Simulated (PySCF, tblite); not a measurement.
A set of runs on `BC[C@H]1C=CCC1`; the geometry of each is named by its level. Settings lines and outputs come from a driver script.

Species: C6H11B.
Atom-mapped SMILES: `[BH2:1][CH2:2][C@H:3]1[CH:4]=[CH:5][CH2:6][CH2:7]1` (hydrogens: H8, H9 on B1; H10, H11 on C2; H12 on C3; H13 on C4; H14 on C5; H15, H16 on C6; H17, H18 on C7)

Step 1: GFN2-xTB geometry optimisation, gas phase (tblite 0.8.0) (from a force-field or distance-geometry start)
```json
{"job": {"kind": "relax", "xc": "GFN2-xTB", "basis": "xTB"}, "charge": 0, "multiplicity": 1}
```
```
step      E/eV     max force
  0    -534.25160    2.687
  1    -534.53409    1.354
  2    -534.62398    0.880
...
 63    -534.84790    0.018
 64    -534.84794    0.013
 65    -534.84797    0.014
 66    -534.84799    0.011
 67    -534.84801    0.009
```

Energy lowered by 13.8 kcal/mol over 67 steps; largest atomic force 0.009 eV/Å at the end. «max force» is the largest atomic force in eV/Å.

Hardware: one thread of an Arm Neoverse V1 (shared host).

Step 2: GFN2-xTB harmonic vibrations, gas phase (tblite 0.8.0) (on the GFN2-xTB geometry)
```json
{"job": {"kind": "ir", "xc": "GFN2-xTB", "basis": "xTB"}, "charge": 0, "multiplicity": 1}
```
```
(table of modes left out)
```

48 modes from 45 to 3115 cm⁻¹ (unscaled, harmonic); zero-point energy 95.4 kcal/mol; all wavenumbers are real at this level.

Hardware: Arm Neoverse V1, one thread, on a shared host.

Step 3: TDDFT CAM-B3LYP/def2-SVPD, vertical, gas phase, core orbitals frozen in the response (PySCF 2.14.0, density-fitted response routines) (on the GFN2-xTB geometry)
```json
{"job": {"kind": "uv", "xc": "CAM-B3LYP", "basis": "def2-SVPD", "nstates": 8, "ntriplets": 3}, "charge": 0, "multiplicity": 1}
```
```
...
Static polarisability (au): isotropic 80.802, principal 65.884 78.577 97.945
Singlet excitations
state   eV       nm        f      main configurations
  1   5.4110    229.1   0.00338   H->L 0.69, H-2->L 0.13, H-1->L 0.11
  2   5.8464    212.1   0.00114   H-1->L 0.59, H-2->L 0.15, H-3->L 0.10
  3   6.1463    201.7   0.00548   H-2->L 0.43, H->L 0.25, H-1->L 0.14
  4   6.7636    183.3   0.00866   H->L+1 0.49, H->L+3 0.28, H->L+2 0.16
  5   7.0725    175.3   0.28427   H->L+2 0.74, H->L+3 0.18
  6   7.4152    167.2   0.01680   H-3->L 0.59, H-2->L 0.22
  7   7.5233    164.8   0.00148   H->L+3 0.31, H->L+4 0.23, H->L+1 0.17
  8   7.6156    162.8   0.02676   H->L+4 0.57, H->L+6 0.15, H->L+1 0.10
Triplet excitations (Tamm-Dancoff, eV): 4.3884 5.0801 5.2248
```

HOMO -8.22 eV, LUMO -0.24 eV; lowest singlet 5.41 eV; lowest triplet 4.39 eV (Tamm–Dancoff); mean polarisability 80.8 au.

On an Arm Neoverse V1 with one thread, no GPU, shared host, this took 73 s of wall time and 1.0 GiB of memory at its peak.

Geometry of the electronic-property runs (GFN2-xTB):
```
atom  x, y, z in Å
B1     2.718    0.113   -0.207
C2     1.425   -0.764   -0.084
C3     0.167   -0.264   -0.804
C4    -1.007   -1.187   -0.627
C5    -2.100   -0.555   -0.240
C6    -1.880    0.921   -0.105
C7    -0.355    1.077   -0.245
H8     3.657   -0.175    0.429
H9     2.770    1.027   -0.933
H10    1.672   -1.760   -0.473
H11    1.177   -0.938    0.968
H12    0.394   -0.171   -1.873
H13   -0.917   -2.244   -0.815
H14   -3.064   -0.998   -0.058
H15   -2.252    1.306    0.847
H16   -2.414    1.449   -0.901
H17   -0.091    1.914   -0.888
H18    0.091    1.257    0.734
```

 (This holds for the electronic-property runs.)

One conformer stands for the species.
